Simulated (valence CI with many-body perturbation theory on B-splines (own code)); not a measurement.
## Db⁵⁶⁺: magnetic and hyperfine properties of the levels

Computed by valence CI with perturbative core correlation (CI+MBPT): three valence electrons over a frozen Dirac-Fock core [Kr] 4d10, radial functions for each j: 7 s, 7 p, 7 d, 7 f, 4 g, 2 h, with the one-electron correlation potential Σ1, the two-electron term Σ2, the three-electron term Σ3, Breit, model QED; selected CI, second order for the rest, scaled by the run's own slope (own B-spline code, finite nucleus).

No measured spectrum was set against this ion. As an estimate, large intervals hold to a few tenths of a per cent, small ones and those within an open d or f shell to about a per cent. The list stops below the first excitations out of the core. The start configuration was taken from a lighter ion of the sequence.

A/g_I is the dipole constant over the nuclear g factor μ/I (μ in nuclear magnetons, uniformly magnetised nucleus), B/Q the quadrupole constant per barn. Both hold the static response of the core; the bare values leave it out. Large factors of s and p1/2 electrons are usually good to 5 to 10 %; those of open d and f shells near neutrality can be off by tens of per cent, and small factors of p3/2, d and f electrons come from cancelling terms and can be off by a factor of two or in sign, in half-filled shells by more. B is blank for J = 1/2, where it vanishes, and for nearly pure S terms. Energies count from the lowest level.

Levels are named by their leading jj configuration (3d3/2^4 stands for four electrons in 3d with j = 3/2), which in mixed levels can hold well under half, so a name can repeat and another be missing. Letters in brackets count levels of one name in rising energy.

| Level | E (cm⁻¹) | g | A/g_I (MHz) | A/g_I bare | B/Q (MHz/b) | B/Q bare |
| --- | --- | --- | --- | --- | --- | --- |
| (4f5/2^3) J=9/2 | 0 | 0.817 | 22700 | 22400 | 2150 | 1970 |
| (4f5/2^3) J=3/2 | 73505 | 0.808 | 22900 | 22500 | -1120 | -1020 |
| (4f5/2^3) J=5/2 | 121600 | 0.809 | 22800 | 22400 | 1440 | 1330 |
| (4f5/2^2 4f7/2) J=11/2 [a] | 234730 | 0.975 | 16900 | 17200 | 7560 | 6720 |
| (4f5/2^2 4f7/2) J=9/2 [a] | 272100 | 0.987 | 17000 | 17400 | -7190 | -6570 |
| (4f5/2^2 4f7/2) J=13/2 | 299410 | 0.993 | 16700 | 17200 | 26200 | 23600 |
| (4f5/2^2 4f7/2) J=5/2 [a] | 300900 | 0.997 | 15800 | 16200 | -15100 | -13800 |
| (4f5/2^2 4f7/2) J=3/2 [a] | 303730 | 1.245 | 7700 | 9240 | -8910 | -8260 |
| (4f5/2^2 4f7/2) J=7/2 [a] | 304370 | 0.982 | 17000 | 17400 | -17400 | -15800 |
| (4f5/2^2 4f7/2) J=15/2 | 333060 | 1.008 | 16400 | 17000 | 44500 | 40100 |
| (4f5/2^2 4f7/2) J=7/2 [b] | 338880 | 1.062 | 13400 | 14000 | 7520 | 6610 |
| (4f5/2^2 4f7/2) J=5/2 [b] | 359200 | 1.078 | 13700 | 14500 | 17100 | 15700 |
| (4f5/2^2 4f7/2) J=1/2 | 359410 | 0.220 | 48500 | 46200 |  |  |
| (4f5/2^2 4f7/2) J=3/2 [b] | 360370 | 1.035 | 15600 | 16300 | 5750 | 5330 |
| (4f5/2^2 4f7/2) J=11/2 [b] | 362420 | 1.030 | 15200 | 15700 | 17300 | 15300 |
| (4f5/2^2 4f7/2) J=9/2 [b] | 391090 | 1.054 | 14200 | 14900 | 19500 | 17500 |
| (4f5/2 4f7/2^2) J=13/2 [a] | 498450 | 1.052 | 13600 | 14200 | 16500 | 14800 |
| (4f5/2^2 4f7/2) J=7/2 [c] | 502850 | 1.201 | 9510 | 10900 | 40000 | 36100 |
| (4f5/2 4f7/2^2) J=9/2 [a] | 537180 | 1.067 | 13900 | 14700 | -11300 | -10100 |
| (4f5/2 4f7/2^2) J=15/2 | 546740 | 1.072 | 13400 | 14200 | 31300 | 28000 |
| (4f5/2 4f7/2^2) J=11/2 [a] | 548490 | 1.094 | 12100 | 12900 | 2640 | 2100 |
| (4f5/2 4f7/2^2) J=7/2 [a] | 550920 | 1.069 | 13200 | 13800 | -16200 | -14700 |
| (4f5/2 4f7/2^2) J=3/2 [a] | 561180 | 1.288 | 4170 | 5580 | -3070 | -2660 |
| (4f5/2 4f7/2^2) J=5/2 [a] | 583530 | 1.165 | 9830 | 10900 | -18400 | -16700 |
| (4f5/2 4f7/2^2) J=9/2 [b] | 584990 | 1.104 | 11400 | 12100 | 11200 | 10000 |
| (4f5/2 4f7/2^2) J=1/2 | 602310 | 0.424 | 38400 | 36500 |  |  |
| (4f5/2 4f7/2^2) J=11/2 [b] | 603290 | 1.078 | 13600 | 14400 | 5490 | 4910 |
| (4f5/2 4f7/2^2) J=13/2 [b] | 608300 | 1.046 | 14500 | 15100 | 22100 | 20100 |
| (4f5/2 4f7/2^2) J=17/2 | 616770 | 1.050 | 14200 | 14800 | 58500 | 52800 |
| (4f5/2 4f7/2^2) J=3/2 [b] | 623690 | 0.997 | 16300 | 16700 | 15000 | 13400 |
| (4f5/2 4f7/2^2) J=5/2 [b] | 636640 | 0.968 | 18200 | 18600 | -1330 | -1030 |
| (4f5/2 4f7/2^2) J=7/2 [b] | 655820 | 1.184 | 6920 | 7740 | 39900 | 36000 |
| (4f5/2 4f7/2^2) J=9/2 [c] | 681040 | 1.061 | 14400 | 15200 | 10200 | 9380 |
| (4f5/2 4f7/2^2) J=7/2 [c] | 706940 | 1.042 | 15700 | 16500 | 11500 | 10400 |
| (4f7/2^3) J=15/2 | 780030 | 1.101 | 11400 | 12100 | 25600 | 23000 |
| (4f5/2 4f7/2^2) J=5/2 [c] | 790320 | 0.982 | 18500 | 19100 | 35800 | 32300 |
| (4f7/2^3) J=9/2 | 814110 | 1.118 | 11100 | 12000 | -11800 | -10500 |
| (4f7/2^3) J=11/2 | 839640 | 1.121 | 11100 | 11900 | 4610 | 4170 |
| (4f7/2^3) J=3/2 | 844100 | 1.106 | 11200 | 12000 | -18000 | -16100 |
| (4f7/2^3) J=5/2 | 930550 | 1.022 | 13600 | 13800 | 32400 | 29100 |

Time and hardware: the run behind this took 54 s of wall time on one thread of Intel Xeon at 2.3 GHz. The host was shared with other jobs, which can slow a run.
